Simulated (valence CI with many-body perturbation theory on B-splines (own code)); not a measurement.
**Bk⁶⁴⁺: calculated level list**

Calculated by valence CI with perturbative core correlation (CI+MBPT): five valence electrons over a frozen Dirac-Fock core [Ar] 3d10, radial functions for each j: 9 s, 9 p, 8 d, 6 f, 3 g, 1 h, with the one-electron correlation potential Σ1, the two-electron term Σ2, the three-electron term Σ3, Breit, model QED; selected CI, second order for the rest (own B-spline code, finite nucleus).

The last digits are not significant, and no measured levels were compared; by estimate large intervals hold to a few tenths of a per cent, small ones and those within an open d or f shell to about a per cent. Among the levels kept, up to 520 cm⁻¹ of a level comes from second order outside the variational space, and about a tenth of that is noise between levels of different J, which matters for small intervals.

Levels 1 to 45 of 60, with energies above the lowest level, (4s^2 4p1/2^2 4p3/2) J=3/2. "Leading %" is the weight of the configuration and term that name the level; weights of strongly mixed levels are sums over their largest components and can fall short. In the jj column 3d3/2^4 stands for four electrons in 3d with j = 3/2. Lifetimes count E1, E2, E3, M1 and M2 decay at the calculated energies, and are blank where another channel may lead or the interval is too uncertain; long ones can be off by a factor of two.

| No. | Configuration | Term | J | E (eV) | Leading % | Second component | Lifetime | Leading jj |
| --- | --- | --- | --- | --- | --- | --- | --- | --- |
| 1 | 4s²4p³ | ²P° | 3/2 | 0.00 | 49 | 27 % 4s²4p³ ²D° |  | 4s^2 4p1/2^2 4p3/2 (100 %) |
| 2 | 4s²4p²4d | ²D | 3/2 | 239.20 | 42 | 33 % 4s²4p²4d ⁴F | 19.4 ps | 4s^2 4p1/2^2 4d3/2 (100 %) |
| 3 | 4s²4p²4d | ²D | 5/2 | 333.22 | 35 | 19 % 4s²4p²4d ⁴D | 1.08 ps | 4s^2 4p1/2^2 4d5/2 (99 %) |
| 4 | 4s²4p³ | ⁴S° | 3/2 | 405.16 | 55 | 44 % 4s²4p³ ²D° | 1.62 ns | 4s^2 4p1/2 4p3/2^2 (100 %) |
| 5 | 4s²4p³ | ²D° | 5/2 | 412.79 | 99 |  | 4.44 ns | 4s^2 4p1/2 4p3/2^2 (99 %) |
| 6 | 4s²4p³ | ²P° | 1/2 | 423.04 | 99 |  | 2.58 ns | 4s^2 4p1/2 4p3/2^2 (99 %) |
| 7 | 4s4p⁴ | ⁴P | 5/2 | 570.19 | 67 | 30 % 4s4p⁴ ²D | 851 fs | 4s 4p1/2^2 4p3/2^2 (97 %) |
| 8 | 4s4p⁴ | ²S | 1/2 | 592.86 | 61 | 24 % 4s4p⁴ ⁴P | 354 fs | 4s 4p1/2^2 4p3/2^2 (94 %) |
| 9 | 4s²4p²4f | ²F° | 5/2 | 593.79 | 41 | 30 % 4s²4p²4f ⁴G° | 1.30 ps | 4s^2 4p1/2^2 4f5/2 (99 %) |
| 10 | 4s4p⁴ | ²P | 3/2 | 594.74 | 46 | 32 % 4s4p⁴ ²D | 191 fs | 4s 4p1/2^2 4p3/2^2 (89 %) |
| 11 | 4s²4p²4f | ²F° | 7/2 | 622.72 | 37 | 17 % 4s²4p²4f ⁴F° | 2.26 ps | 4s^2 4p1/2^2 4f7/2 (99 %) |
| 12 | 4s²4p²4d | ⁴F | 5/2 | 642.59 | 46 | 45 % 4s²4p²4d ²F | 27.6 ps | 4s^2 4p1/2 4p3/2 4d3/2 (99 %) |
| 13 | 4s²4p²4d | ⁴F | 3/2 | 643.96 | 39 | 26 % 4s²4p²4d ⁴D | 1.80 ps | 4s^2 4p1/2 4p3/2 4d3/2 (98 %) |
| 14 | 4s²4p²4d | ⁴D | 1/2 | 643.99 | 80 | 15 % 4s²4p²4d ²P | 27.8 ps | 4s^2 4p1/2 4p3/2 4d3/2 (99 %) |
| 15 | 4s²4p²4d | ²G | 7/2 | 650.81 | 55 | 25 % 4s²4p²4d ²F | 130 ps | 4s^2 4p1/2 4p3/2 4d3/2 (99 %) |
| 16 | 4s²4p²4d | ²D | 5/2 | 672.65 | 38 | 24 % 4s²4p²4d ²F | 91.5 fs | 4s^2 4p1/2 4p3/2 4d3/2 (97 %) |
| 17 | 4s²4p²4d | ²D | 3/2 | 676.08 | 35 | 26 % 4s²4p²4d ²P | 63.8 fs | 4s^2 4p1/2 4p3/2 4d3/2 (91 %) |
| 18 | 4s²4p²4d | ²P | 1/2 | 677.16 | 39 | 33 % 4s²4p²4d ⁴P | 80.3 fs | 4s^2 4p1/2 4p3/2 4d3/2 (95 %) |
| 19 | 4s²4p²4d | ⁴D | 7/2 | 725.31 | 48 | 36 % 4s²4p²4d ⁴F | 361 ps | 4s^2 4p1/2 4p3/2 4d5/2 (100 %) |
| 20 | 4s²4p²4d | ²G | 9/2 | 734.20 | 64 | 35 % 4s²4p²4d ⁴F | 14.2 ns | 4s^2 4p1/2 4p3/2 4d5/2 (100 %) |
| 21 | 4s²4p²4d | ²P | 3/2 | 735.67 | 47 | 23 % 4s²4p²4d ⁴P | 1.45 ps | 4s^2 4p1/2 4p3/2 4d5/2 (98 %) |
| 22 | 4s²4p²4d | ²F | 5/2 | 738.52 | 38 | 26 % 4s²4p²4d ²D | 1.52 ps | 4s^2 4p1/2 4p3/2 4d5/2 (98 %) |
| 23 | 4s²4p²4d | ⁴P | 5/2 | 752.46 | 40 | 38 % 4s²4p²4d ²D | 451 fs | 4s^2 4p1/2 4p3/2 4d5/2 (97 %) |
| 24 | 4s²4p²4d | ²F | 7/2 | 754.74 | 66 | 17 % 4s²4p²4d ⁴F | 580 fs | 4s^2 4p1/2 4p3/2 4d5/2 (98 %) |
| 25 | 4s²4p²4d | ²D | 3/2 | 758.55 | 60 | 22 % 4s²4p²4d ²P | 854 fs | 4s^2 4p1/2 4p3/2 4d5/2 (99 %) |
| 26 | 4s²4p²4d | ²P | 1/2 | 760.54 | 55 | 37 % 4s²4p²4d ²S | 684 fs | 4s^2 4p1/2 4p3/2 4d5/2 (98 %) |
| 27 | 4s4p³4d | ⁴D° | 5/2 | 806.26 | 29 | 17 % 4s4p³4d ⁶D° | 8.53 ps | 4s 4p1/2^2 4p3/2 4d3/2 (98 %) |
| 28 | 4s4p³4d | ⁴D° | 3/2 | 807.13 | 29 | 21 % 4s4p³4d ⁶D° | 3.31 ps | 4s 4p1/2^2 4p3/2 4d3/2 (98 %) |
| 29 | 4s4p³4d | ⁴P° | 1/2 | 807.63 | 47 | 26 % 4s4p³4d ⁶D° | 10.6 ps | 4s 4p1/2^2 4p3/2 4d3/2 (98 %) |
| 30 | 4s4p³4d | ²F° | 7/2 | 814.30 | 24 | 23 % 4s4p³4d ⁴F° | 8.30 ps | 4s 4p1/2^2 4p3/2 4d3/2 (96 %) |
| 31 | 4s4p³4d | ²D° | 3/2 | 827.59 | 20 | 11 % 4s4p³4d ⁴D° | 408 fs | 4s 4p1/2^2 4p3/2 4d3/2 (78 %) |
| 32 | 4s²4p³ | ²P° | 3/2 | 829.88 | 43 | 23 % 4s²4p³ ²D° | 2.26 ps | 4s^2 4p3/2^3 (84 %) |
| 33 | 4s4p³4d | ²F° | 5/2 | 835.59 | 35 | 21 % 4s4p³4d ⁴G° | 171 fs | 4s 4p1/2^2 4p3/2 4d3/2 (95 %) |
| 34 | 4s4p³4d | ⁴D° | 1/2 | 836.36 | 45 | 29 % 4s4p³4d ²P° | 212 fs | 4s 4p1/2^2 4p3/2 4d3/2 (95 %) |
| 35 | 4s4p³4d | ⁴F° | 9/2 | 887.27 | 50 | 26 % 4s4p³4d ⁶D° | 16.9 ps | 4s 4p1/2^2 4p3/2 4d5/2 (98 %) |
| 36 | 4s²4p4d² | ⁴G° | 5/2 | 887.78 | 49 | 35 % 4s²4p4d² ²F° | 232 fs | 4s^2 4p1/2 4d3/2^2 (95 %) |
| 37 | 4s4p³4d | ⁴D° | 5/2 | 901.33 | 29 | 20 % 4s4p³4d ⁴P° | 682 fs | 4s 4p1/2^2 4p3/2 4d5/2 (97 %) |
| 38 | 4s4p³4d | ²F° | 7/2 | 908.49 | 31 | 18 % 4s4p³4d ⁴D° | 789 fs | 4s 4p1/2^2 4p3/2 4d5/2 (94 %) |
| 39 | 4s4p³4d | ²D° | 3/2 | 910.10 | 36 | 17 % 4s4p³4d ⁴D° | 752 fs | 4s 4p1/2^2 4p3/2 4d5/2 (92 %) |
| 40 | 4s²4p4d² | ²P° | 1/2 | 914.73 | 46 | 36 % 4s²4p4d² ⁴D° | 97.1 fs | 4s^2 4p1/2 4d3/2^2 (95 %) |
| 41 | 4s4p³4d | ⁴D° | 7/2 | 918.34 | 31 | 27 % 4s4p³4d ²F° | 234 fs | 4s 4p1/2^2 4p3/2 4d5/2 (93 %) |
| 42 | 4s²4p4d² | ²D° | 3/2 | 921.57 | 38 | 31 % 4s²4p4d² ⁴F° | 51.7 fs | 4s^2 4p1/2 4d3/2^2 (90 %) |
| 43 | 4s4p³4d | ²P° | 1/2 | 925.91 | 49 | 31 % 4s4p³4d ⁴D° | 801 fs | 4s 4p1/2^2 4p3/2 4d5/2 (97 %) |
| 44 | 4s4p³4d | ²P° | 3/2 | 929.44 | 30 | 13 % 4s4p³4d ⁴P° | 229 fs | 4s 4p1/2^2 4p3/2 4d5/2 (92 %) |
| 45 | 4s4p³4d | ²D° | 5/2 | 932.98 | 33 | 22 % 4s4p³4d ²F° | 215 fs | 4s 4p1/2^2 4p3/2 4d5/2 (92 %) |

Where two levels of one J and parity lie close, their mixing, g and order are uncertain.

The ionisation energy to 4s²4p² ³P0 of the next ion comes out as 4446.8 eV (NIST: 4445 ± 24 eV (theoretical)). All 60 levels together are meant to be complete up to 1012.26 eV.

Time and hardware: the calculation behind this took 4.3 min of wall time on one thread of Arm Neoverse V1. The host was shared with other jobs.
